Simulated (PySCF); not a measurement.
**Dipole polarisabilities along the 6p block, charge +1**

Calculated with PySCF 2.14 for the ground configurations, without spin-orbit coupling: coupled response for Hartree-Fock and DFT, finite fields for MP2 and CCSD(T), with Tl 5s2 5p6 5d10; Pb 5s2 5p6 5d10; Bi 5s2 5p6 5d10; Po 5s2 5p6 5d10; At 5s2 5p6 5d10; Rn 5s2 5p6 5d10 frozen. Mean α in bohr³, C₆ of like pairs in atomic units.

```csv
species,α UHF,α PBE,α PBE0,α MP2,α CCSD(T),C₆ UHF,C₆ PBE,C₆ PBE0
"Tl⁺ [Xe] 4f14 5d10 6s2 (aug-cc-pwCVDZ-PP with ECP60MDF, ECP)",23.62,19.15,19.95,22.85,22.47,179.3,140.0,146.9
"Bi⁺ [Xe] 4f14 5d10 6s2 6p2 (aug-cc-pwCVDZ-PP with ECP60MDF, ECP)",27.77,28.03,27.49,27.47,27.34,256.4,252.8,248.7
"Po⁺ [Xe] 4f14 5d10 6s2 6p3 (aug-cc-pwCVDZ-PP with ECP60MDF, ECP)",25.53,26.22,25.68,25.28,25.27,247.4,251.3,246.0
"At⁺ [Xe] 4f14 5d10 6s2 6p4 (aug-cc-pwCVDZ-PP with ECP60MDF, ECP)",23.84,24.73,24.26,23.87,23.96,238.6,247.0,241.9
"Rn⁺ [Xe] 4f14 5d10 6s2 6p5 (aug-cc-pwCVDZ-PP with ECP60MDF, ECP)",21.66,22.56,22.15,21.75,21.85,220.5,230.4,225.6
```

Task: Fill in the row of Pb⁺ [Xe] 4f14 5d10 6s2 6p1 (aug-cc-pwCVDZ-PP with ECP60MDF, ECP).

Result: α UHF 28.93; α PBE 27.87; α PBE0 27.62; α MP2 28.54; α CCSD(T) 28.25; C₆ UHF 247.2; C₆ PBE 227.9; C₆ PBE0 228.0.

The values depend on the diffuse functions of the basis.
